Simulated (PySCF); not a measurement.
Changes within a family of molecules, several properties at once.

PySCF, CAM-B3LYP/def2-SVPD, density fitting, gas phase; each molecule at its own PBE0-D3(BJ)/def2-SVP geometry, one conformer. Singlet excitations by full TDDFT with frozen cores and triplets by Tamm–Dancoff TDDFT. 

Reference: `[H][Ga]([H])[CH3]`, with HOMO energy -9.43 eV, LUMO energy -0.52 eV, lowest singlet excitation 5.17 eV, lowest triplet excitation 4.80 eV, mean polarisability 44.5 au and dipole moment 0.66 D.

Changes against it:

```
               molecule  Δ HOMO energy (eV)  Δ LUMO energy (eV)  Δ lowest singlet excitation (eV)  Δ lowest triplet excitation (eV)  Δ mean polarisability (au)  Δ dipole moment (D)
    [H][Ga]([H])[N]=C=S               +1.03               -0.91                             -1.25                             -1.01                       +29.8                +2.79
    [H][Ga]([H])[N]=C=O               -0.12               -0.61                             -0.23                             -0.09                        +5.7                +2.50
   [H][Ga]([H])[CH](C)C               +0.92               -0.05                             -0.73                             -0.70                       +24.5                +0.12
   [H][Ga]([H])[O]C(C)C               +0.31               +0.19                             +0.15                             +0.23                       +26.1                +0.54
     [H][Ga]([H])[CH2]C               +0.57               -0.06                             -0.48                             -0.45                       +12.1                +0.14
        [H][Ga]([H])[F]               -1.01               -0.31                             +0.57                             +0.47                       -15.5                +1.76
[H][Ga]([H])[CH2][SiH3]               +0.09               -0.20                             -0.06                             -0.06                       +26.8                +0.26
      [H][Ga]([H])[C]#C               +0.16               -0.58                             -0.64                             -0.55                        +6.8                -0.46
       [H][Ga]([H])[OH]               -0.57               +0.14                             +0.66                             +0.57                        -9.9                +0.93
      [H][Ga]([H])[NH2]               +0.51               +0.62                             +0.96                             +0.07                        -4.1                +0.20
       [H][Ga]([H])[Cl]               -0.43               -0.49                             +0.06                             +0.11                        -0.7                +1.48
```

Rows whose labels were lost:

```csv
row,Δ HOMO energy (eV),Δ LUMO energy (eV),Δ lowest singlet excitation (eV),Δ lowest triplet excitation (eV),Δ mean polarisability (au),Δ dipole moment (D)
P,-0.79,-0.93,-0.05,-0.11,-0.2,+1.74
Q,+0.75,-0.63,-0.84,-0.62,+22.1,+1.00
R,+0.11,+0.15,+0.32,+0.34,+15.1,+0.48
```

Question: Which row belongs to which of `[H][Ga]([H])[O]CC`, `[H][Ga]([H])[I]` and `[H][Ga]([H])[C](F)(F)F`?

Answer: P = `[H][Ga]([H])[C](F)(F)F`, Q = `[H][Ga]([H])[I]` and R = `[H][Ga]([H])[O]CC`. P and Q are told apart most clearly by the mean polarisability (-0.2 against +22.1 au); P and R are told apart most clearly by the mean polarisability (-0.2 against +15.1 au); Q and R are told apart most clearly by the lowest singlet excitation (-0.84 against +0.32 eV); R comes close to the labelled row of `[H][Ga]([H])[O]C(C)C` in every column.

Question: Fit a straight line for the change of the lowest singlet excitation against that of the lowest triplet excitation over the labelled rows, and test it on P, Q and R.

Answer: Over the 11 labelled rows the slope is 1.22 eV/eV, the intercept +0.07 eV, r = 0.91 and the standard error 0.29 eV. P: predicted -0.07, computed -0.05 eV; Q: predicted -0.69, computed -0.84 eV; R: predicted +0.48, computed +0.32 eV. The mean miss is 0.11 eV, against 0.4 eV for guessing the labelled rows' mean: the line carries over to these rows.

Timing: 14 timed runs behind this (TDDFT CAM-B3LYP/def2-SVPD; inputs of 4 to 14 atoms) needed 2.5 to 45 s of wall time each (median 14 s), on one thread of AMD EPYC 9R45 or Arm Neoverse V1 (where recorded). Some hosts were shared, so the times are rough.
